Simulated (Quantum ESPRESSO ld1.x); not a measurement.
Results of a calculation; reference values are marked as such.
Cm2+, 94 electrons, occupied as [Rn] 5f8 (the NIST ground configuration). Code: ld1.x of Quantum ESPRESSO 7.5. Model: scalar-relativistic Kohn-Sham, BLYP, spin-unpolarised, spherical densities, point nucleus.

Radial electron density D(r) = 4 pi r^2 rho(r):

```
   r/bohr * D(r) (the largest magnitude, 190, reaches the edge; | marks zero)
0.0008117 |     *
0.0009374 |       *
 0.001091 |        *
  0.00126 |          *
 0.001467 |            *
 0.001695 |              *
 0.001957 |                 *
 0.002278 |                   *
 0.002631 |                      *
 0.003039 |                          *
 0.003537 |                             *
 0.004085 |                                *
 0.004718 |                                   *
 0.005493 |                                     *
 0.006343 |                                       *
 0.007385 |                                        *
 0.008528 |                                        *
 0.009849 |                                       *
  0.01147 |                                     *
  0.01324 |                                    *
  0.01529 |                                   *
   0.0178 |                                   *
  0.02056 |                                     *
  0.02375 |                                         *
  0.02764 |                                              *
  0.03193 |                                                   *
  0.03717 |                                                      *
  0.04292 |                                                      *
  0.04957 |                                                   *
  0.05771 |                                              *
  0.06665 |                                           *
  0.07697 |                                            *
   0.0896 |                                                *
   0.1035 |                                                    *
   0.1205 |                                                    *
   0.1391 |                                              *
   0.1607 |                                      *
   0.1871 |                                 *
    0.216 |                                  *
   0.2495 |                                     *
   0.2904 |                                      *
   0.3354 |                                *
   0.3874 |                       *
    0.451 |                *
   0.5208 |             *
   0.6063 |            *
   0.7002 |           *
   0.8087 |         *
   0.9414 |       *
    1.087 |     *
    1.256 |    *
    1.462 |   *
    1.688 |  *
     1.95 | *
     2.27 |*
    2.621 *
    3.052 *
    3.524 *
     4.07 *
    4.738 *
    5.472 *
```

D(r) has 4 maxima, at r = 0.00781, 0.0396, 0.112, 0.272 bohr, and minima at 0.0162, 0.0699, 0.196 bohr, inside which lie 1.83, 10.74, 30.24 electrons.

Cost: the calculation behind this took 0.93 s of wall time on one thread of Intel Xeon at 2.6 GHz. The host was shared, so the time is rough.
